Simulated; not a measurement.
Computed with an electronic-structure code on PBE0-D4/def2-TZVP structures; ΔE is electronic, products minus reactants. CCSD(T)/CBS is the MP2 limit (def2-TZVPP, def2-QZVPP) plus CCSD(T) − MP2 in def2-TZVPP, frozen cores. DFT in def2-TZVPP. B3LYP here is the variant with VWN-RPA as its local correlation; programs differ in this. One conformer a species, not always the lowest.

Reaction (ligand exchange at the Si–C bond): `NC[SiH2]S` + `O[SiH2][SiH3]` → `[SiH3][SiH2]O[SiH2]S` + CH₃NH₂

```tsv
level	ΔE (kcal/mol)	difference from CCSD(T)/CBS
PBE0-D4	-29.0	1.8
B3LYP-D4	-31.8	-1.0
ωB97X-V	-30.4	0.4
B2PLYP	-31.0	-0.2
PBE	-26.6	4.2
PBE0	-28.0	2.8
B3LYP	-30.2	0.6
MP2/def2-TZVPP	-31.1	-0.3
CCSD/def2-TZVPP	-31.2	-0.4
CCSD(T)/def2-TZVPP	-30.8	0.0
HF/def2-QZVPP	-34.8	-4.0
MP2/def2-QZVPP	-31.3	-0.5
SCS-MP2/def2-QZVPP	-31.9	-1.1
HF/CBS(def2)	-34.9	-4.1
MP2/CBS(def2)	-31.2	-0.4
CCSD/CBS(def2)	-31.2	-0.4
CCSD(T)/CBS	-30.8	0
```

Largest T1 diagnostic among the species: 0.012.

From PBE to PBE0 (25 % exact exchange), in def2-TZVPP and without D4, ΔE moves by −1.4 kcal/mol. The D4 term adds −1.7 kcal/mol with B3LYP and −1.0 kcal/mol with PBE0; it sums over pairs of atoms, weighted by their polarisabilities, and B3LYP, whose exchange is more repulsive, gets the larger term.

CCSD(T)/CBS has its own doubt, a few kJ/mol and more with outer-core shells, so smaller differences from it don't rank the levels.

Wall times of runs on species here (7 to 13 atoms): PBE0-D4/def2-TZVPP single point (4 runs), 1.1 to 6 s each on 2 to 4 threads; PBE0-D4/def2-TZVP vibrational analysis (2 runs), 25 to 80 s each on 2 threads. They ran on AMD EPYC 7R13 or Arm Neoverse V1 (where recorded). Some hosts were shared, so the times are rough. The program was a development build.
